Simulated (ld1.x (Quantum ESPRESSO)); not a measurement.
Cm, TM semilocal: configuration errors across variants

```
Element                 : Cm
Generator               : ld1.x (Quantum ESPRESSO) 7.5
Type                    : norm-conserving Troullier–Martins (semilocal form)
Functional              : PBE
Relativity              : scalar-relativistic
Frozen core             : [Xe] 4f14 5d10 5f7
Valence charge          : 11
Reference configuration : 6s2 6p6 6d1 7s0 7p0 (charge +2)
Partial waves           : 6p (bound): rc 2.15 bohr; 6d (bound): rc 2.05 bohr; 6s (bound): rc 1.95 bohr
Local potential         : the s channel
Core correction         : none
```

All-electron excitation energies from the reference (eV): (1) 6s2 6p6 6d1 7s2 7p0 -19.973; (2) 6s2 6p6 6d1 7s1 7p0 -12.832; (3) 6s2 6p6 6d0 7s0 7p0 18.737; (4) 6s2 6p6 6d1.5 7s1.5 7p0 -18.699.

In the semilocal form every listed channel keeps its own potential, so the choice of the local channel does not act on these tests. It acts once the file is put into the separable form.

A semilocal file is local in each channel, so a ghost entry of none says nothing of the separable form that plane-wave codes build from it.

Tests that are not counted but printed errors over 1 eV. “base”: 6s2 6p6 6d1 7s0 7p2 (solver errors, printed error -17.5 eV); 6s2 6p6 6d1 7s1 7p1 (solver errors, printed error -11.1 eV); 1 more. “core correction a·sin(br)/r model core inside 0.86 bohr”: 6s2 6p6 6d1 7s0 7p2 (solver errors, printed error -17.5 eV); 6s2 6p6 6d1 7s0 7p1 (solver errors, printed error -2.1 eV). “wave 6d (bound): rc 2.05 bohr becomes 6d (bound): rc 1.26 bohr”: 6s2 6p6 6d1 7s0 7p2 (solver errors, printed error -19.3 eV); 6s2 6p6 6d1 7s1 7p1 (solver errors, printed error -13.2 eV); 1 more. “wave 6p (bound): rc 2.15 bohr becomes 6p (bound): rc 2.28 bohr”: 6s2 6p6 6d1 7s0 7p2 (solver errors, printed error -17.5 eV); 6s2 6p6 6d1 7s1 7p1 (solver errors, printed error -8.5 eV); 1 more. “wave 6s (bound): rc 1.95 bohr becomes 6s (bound): rc 1.92 bohr”: 6s2 6p6 6d1 7s0 7p2 (solver errors, printed error -17.5 eV); 6s2 6p6 6d1 7s1 7p1 (solver errors, printed error -11.1 eV); 1 more.

2 further variants failed, have other tests or too few solved ones, and are left out.

A true bound ghost makes a file unfit for plane-wave use even where its test errors are small: the radial tests pick states by their node count and pass the ghost by. Where a test does run into it, the solver fails or the error is huge.

Errors AE − PS in meV (a dash: test not solved or not reliable):

| change | (1) | (2) | (3) | (4) | bound ghosts |
| --- | --- | --- | --- | --- | --- |
| base | +1515 | +953 | -39 | +1107 | none |
| core correction a·sin(br)/r model core inside 0.86 bohr | +1363 | +902 | -94 | +979 | none |
| wave 6d (bound): rc 2.05 bohr becomes 6d (bound): rc 1.26 bohr | +1556 | +975 | +6.6 | +1148 | d |
| wave 6p (bound): rc 2.15 bohr becomes 6p (bound): rc 2.28 bohr | +1515 | +953 | -37 | +1107 | none |
| wave 6s (bound): rc 1.95 bohr becomes 6s (bound): rc 1.92 bohr | +1515 | +953 | -39 | +1107 | none |
| local potential the p channel | +1515 | +953 | -39 | +1107 | none |
| all radii scaled by about 0.80 (s 1.56, p 1.72, d 1.64 bohr) | +302 | +168 | -39 | +216 | none |
| core correction a·sin(br)/r model core inside 0.76 bohr | +1363 | +902 | -94 | +978 | none |
| core correction a·sin(br)/r model core inside 1.94 bohr | +1375 | +907 | -95 | +985 | none |
| core correction a·sin(br)/r model core inside 1.82 bohr | +1373 | +906 | -95 | +983 | none |

(1) Give the same row for: core correction a·sin(br)/r model core inside 1.50 bohr.

Results:

(1) +1368, +904, -94, +981; bound ghosts: none. Not counted: 6s2 6p6 6d1 7s0 7p2 (solver errors, printed error -17.5 eV); 6s2 6p6 6d1 7s0 7p1 (solver errors, printed error -2.1 eV).

Run times: 11 timed runs behind this needed 2.5 to 4 s of wall time each (median 2.7 s), on one thread (processor not recorded).
